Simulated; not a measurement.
Reactions of CH$_{5}$ClGaN, SMILES `[NH2][GaH][CH2]Cl`.

Calculated with an electronic-structure code (gas phase, PBE0-D4/def2-TZVP geometries, no zero-point term in ΔE). CBS: MP2 limit from def2 TZ/QZ plus the TZ coupled-cluster correction, frozen cores. This one scheme is used for every species. DFT in def2-TZVPP. For Br, Ga, Se outer-core shells are correlated without core-valence functions, which leaves a few kJ/mol of doubt a bond. Scalar relativity is left out up to krypton. One conformer a species, not always the lowest.

| reaction | B2PLYP (kJ/mol) |
| --- | --- |
| `[NH2][GaH][CH2]Cl` + H₂O → `[NH2][GaH][OH]` + `CCl` | -82 |
| `[NH2][GaH][CH2]Cl` + H₂Se → `Cl[CH2][GaH][SeH]` + NH₃ | -64 |
| `[NH2][GaH][CH2]Cl` + HBr → `[NH2][GaH][Br]` + `CCl` | -157 |
| `[NH2][GaH][CH2]Cl` + `O[SiH2]O` → `[NH2][GaH][O][SiH2]O` + `CCl` | -102 |

Task: Give the CCSD(T)/CBS values in the same order. (Best estimate.)

Result: the program gave: -70, -64, -150, -96 kJ/mol.

Largest T1 diagnostic: 0.014, for `[NH2][GaH][OH]`.

Wall times of runs on species here: PBE0-D4/def2-TZVP vibrational analysis (9 runs), 0.8 s to 1.8 min each. They ran on 2 to 4 threads of various AMD EPYC and Arm Neoverse processors (where recorded). Some shared hosts; development build.
